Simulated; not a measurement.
Start from `COBBr` and change one element to get `COBCl`.

PBE0-D4/def2-TZVP geometries, multiplicity 1. Each molecule was computed in one conformer, which needn't be the lowest.

Scalar relativity is left out up to krypton.

| property | `COBBr` |
| --- | --- |
| size of the dipole moment (ωB97M-V/def2-TZVPP) / D | 2.93 |
| size of the dipole moment (B3LYP/def2-TZVPP) / D | 2.88 |
| HOMO–LUMO gap (B3LYP/def2-TZVPP) / eV | 7.18 |
| HOMO energy (B3LYP/def2-TZVPP) / eV | -7.87 |
| zero-point energy (PBE0-D4/def2-TZVP) / kJ/mol | 148.0 |
| HOMO energy (ωB97M-V/def2-TZVPP) / eV | -10.39 |

(1) Give the same properties after the change, and the shifts. (Best estimate.)

## Answers

(1) Computed: 
```json
{"property": "size of the dipole moment (ωB97M-V/def2-TZVPP) / D", "`COBCl`": "2.69", "shift": "-0.24"}
{"property": "size of the dipole moment (B3LYP/def2-TZVPP) / D", "`COBCl`": "2.69", "shift": "-0.19"}
{"property": "HOMO–LUMO gap (B3LYP/def2-TZVPP) / eV", "`COBCl`": "7.99", "shift": "0.81"}
{"property": "HOMO energy (B3LYP/def2-TZVPP) / eV", "`COBCl`": "-8.51", "shift": "-0.64"}
{"property": "zero-point energy (PBE0-D4/def2-TZVP) / kJ/mol", "`COBCl`": "149.5", "shift": "1.5"}
{"property": "HOMO energy (ωB97M-V/def2-TZVPP) / eV", "`COBCl`": "-11.08", "shift": "-0.69"}
```

With PBE0 the HOMO falls by 0.63 eV and the LUMO rises by 0.19 eV, so the gap widens by about 0.82 eV. PBE moves the HOMO by -0.49 eV and ωB97M-V by -0.69 eV. Dipoles are sizes alone; their direction can turn.

B3LYP here is the variant with VWN-RPA as its local correlation; programs differ in this.

Spin–orbit coupling is left out; it splits and shifts lone-pair levels of the heavy atoms by tenths of an eV.

Positive LUMOs are unbound, so they and the gaps depend on the basis.

Wall times of runs on species here (8 atoms): PBE0-D4/def2-TZVPP single point (2 runs), 1.4 to 2.2 s each; B97M-V/def2-TZVPP single point (2 runs), 3.9 to 6 s each; wB97M-V/def2-TZVPP single point (2 runs), 4.8 to 7 s each; PBE0-D4/def2-TZVP relaxation (2 runs), 11 to 19 s each; PBE0-D4/def2-TZVP vibrational analysis (2 runs), 51 to 84 s each. They ran on 2 threads (processor not recorded). The program was a development build.
